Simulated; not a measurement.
Results of a calculation; reference values are marked as such.
The caesium ion Cs4+, 51 electrons, occupied as [Kr] 4d10 5s1.75 5p3 4f0.25 (fractional occupations, a model configuration). Level of theory: scalar-relativistic Kohn-Sham, exchange-only B88, spin-unpolarised, spherical densities, point nucleus (a radial shooting solver on a logarithmic mesh with Libxc functionals).

Unscreened Slater integrals over Kohn-Sham orbitals (hartree).

F0(4f,4f): 0.65669
F2(4f,4f): 0.29684
F4(4f,4f): 0.18317
F6(4f,4f): 0.13091
F0(4f,5p): 0.53303
F2(4f,5p): 0.22684
G2(4f,5p): 0.15887
G4(4f,5p): 0.11610
F0(4f,5s): 0.57983
G3(4f,5s): 0.15936
F0(4f,4d): 0.80717
F2(4f,4d): 0.35495
F4(4f,4d): 0.21923
G1(4f,4d): 0.41332
G3(4f,4d): 0.25178
G5(4f,4d): 0.17592
F0(5p,5p): 0.48192
F2(5p,5p): 0.26273
F0(5p,5s): 0.51027
G1(5p,5s): 0.34458
F0(5p,4d): 0.59617
F2(5p,4d): 0.17769
G1(5p,4d): 0.054048
G3(5p,4d): 0.051907
F0(5s,5s): 0.54643
F0(5s,4d): 0.66311
G2(5s,4d): 0.080373
F0(4d,4d): 1.0817
F2(4d,4d): 0.55002
F4(4d,4d): 0.36661

Derived for the open shells (J is the average intra-shell exchange parameter used in DFT+U). 5p: J = F2/5 = 0.05255 hartree. 4f: F4/F2 = 0.617, F6/F2 = 0.441, J = (286 F2 + 195 F4 + 250 F6)/6435 = 0.02383 hartree.

Cost: the calculation behind this took 0.17 s on one thread (processor not recorded).
